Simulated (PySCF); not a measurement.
Polarisability and C₆ of Rn(2+) (radon, charge +2)

[Xe] 4f14 5d10 6s2 6p4, high-spin 3P determinant. All numbers are calculated (PySCF 2.14, scalar relativity through the core potential, in aug-cc-pV5Z-PP with ECP60MDF). Coupled (time-dependent) response in atomic units; α is the mean over directions.

| method | mean α (bohr³) | α xx, yy, zz | C₆ (like pair) | S(−4) |
| --- | --- | --- | --- | --- |
| PBE0 | 15.32 | 14.97, 16.02, 14.97 | 129.8 | 35.82 |

S(−4) is the Cauchy moment in α(ω) = α(0) + S(−4) ω² + …

Spin-orbit coupling is absent.

α(iu) at PBE0:

| u (hartree) | α(iu) (bohr³) |
| --- | --- |
| 0 | 15.32 |
| 0.0500 | 15.23 |
| 0.100 | 14.97 |
| 0.200 | 14.03 |
| 0.300 | 12.73 |
| 0.500 | 9.975 |
| 0.750 | 7.238 |
| 1.00 | 5.414 |
| 1.50 | 3.396 |
| 2.00 | 2.382 |
| 3.00 | 1.402 |
| 5.00 | 0.6657 |

A single London oscillator, α(iu) = α/(1 + u²/ω²), gives C₆ = (3/4) ω α². Matching the computed C₆ needs ω = 4 × 129.8 / (3 × 15.32²) = 0.737 hartree.

For an ion, C₆ is the dispersion term alone; charge-induced terms of lower order in 1/R come first.

The components differ because the open shell of this determinant is not spherical; for a pure term their mean is the scalar polarisability.

Energies and moments cover only the electrons outside the core potential. Spin-orbit coupling is strong in this species (close to jj coupling), so the high-spin LS determinant is a model state, not a physical level.
